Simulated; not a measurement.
Two isomers of C2H8OSi2: A = `COC1[SiH2][SiH2]1`, B = `OC1C[SiH2][SiH2]1`.

Computed with an electronic-structure code on PBE0-D4/def2-TZVP structures; ΔE is electronic, products minus reactants. CCSD(T)/CBS adds triple-zeta CCSD(T) − MP2 to the extrapolated MP2 energy (def2 sets, frozen cores). DFT in def2-TZVPP. B3LYP here is the variant with VWN-RPA as its local correlation; programs differ in this. One conformer a species, not always the lowest.

Which isomer does CCSD(T)/CBS put lower? Give the gap. (Estimate.)

The program gave: B, by 29.6 kcal/mol.

Give E(B) − E(A) in kcal/mol with CCSD(T)/def2-SVP, B3LYP-D4, CCSD(T)/def2-TZVPP, MP2/def2-TZVPP, B3LYP, PBE-D4, LDA (SPW92). (An estimate is asked.)

Computed: CCSD(T)/def2-SVP -26.9, B3LYP-D4 -26.7, CCSD(T)/def2-TZVPP -29.0, MP2/def2-TZVPP -30.4, B3LYP -25.9, PBE-D4 -26.8, LDA (SPW92) -27.4. None reverses the order clearly.

Does the order hold for the free energy at 298.15 K (harmonic terms from PBE0-D4)? (Estimate.)

The calculation gave: Yes: G(B) − G(A) = -28.3 kcal/mol, for one conformer each.

Largest T1 diagnostic: 0.013.

At CCSD(T), def2-SVP lies +2.7 kcal/mol from the extrapolated value and def2-TZVPP +0.6 kcal/mol. Leaving LDA and LC-ωPBE aside and taking each functional with its dispersion term where it has one, the values, not all of them listed here, spread over 5.2 kcal/mol, from PBE-QIDH to BLYP-D4. LDA lies −1.1 kcal/mol from PBE without D4.

Wall times of runs on species here (13 atoms): BLYP-D4/def2-TZVPP single point (2 runs), 2.4 to 3.5 s each; PBE0-D4/def2-TZVPP single point (2 runs), 3.6 to 6 s each; B3LYP-D4/def2-TZVPP single point (2 runs), 6 to 11 s each; PBE0-D4/def2-TZVP vibrational analysis (2 runs), 3 to 5.2 min each. They ran on 4 threads of Intel Xeon 6975P-C (where recorded). Some hosts were shared with other jobs. The program was a development build.
